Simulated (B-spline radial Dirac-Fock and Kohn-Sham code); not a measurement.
Atomic actinium: differential elastic cross section for electrons at 25.8 keV

Model: relativistic (Dirac) partial waves in the static field of the Dirac-Fock atom with Furness-McCarthy exchange, without polarisation or absorption potentials. Program: a radial finite-basis atomic code.

```
θ (°)  dσ/dΩ (a₀²/sr)  Sherman function
    0            1220             0.000
  0.5             891             0.000
    1             448             0.000
    2             126             0.000
    4            22.4             0.000
    8            2.92             0.001
   12           0.858             0.001
   16           0.355            -0.001
   24           0.108            -0.010
   32          0.0445            -0.009
   45          0.0149             0.043
   60         0.00598             0.131
   75         0.00320             0.087
   90         0.00221            -0.125
  105         0.00189            -0.330
  120         0.00187            -0.394
  135         0.00196            -0.342
  150         0.00207            -0.239
  165         0.00216            -0.120
  180         0.00219             0.000
```

The total elastic cross section is 2.62 a₀², the first transport cross section 0.0484 a₀² and the second, weighted with (3/2) sin²θ, 0.0879 a₀². The mean deflection is ⟨1 − cos θ⟩ = 0.0185, and 0.47 % of the collisions scatter beyond 90°.

On this grid of angles the cross section has a minimum near 120°.

Phase shifts modulo π (rad) for κ = −1 to −5: -0.055, 1.472, 0.491, -0.179, -0.660.

Values without a named source are computed, but for edge energies of neutral atoms, which are taken from tables.
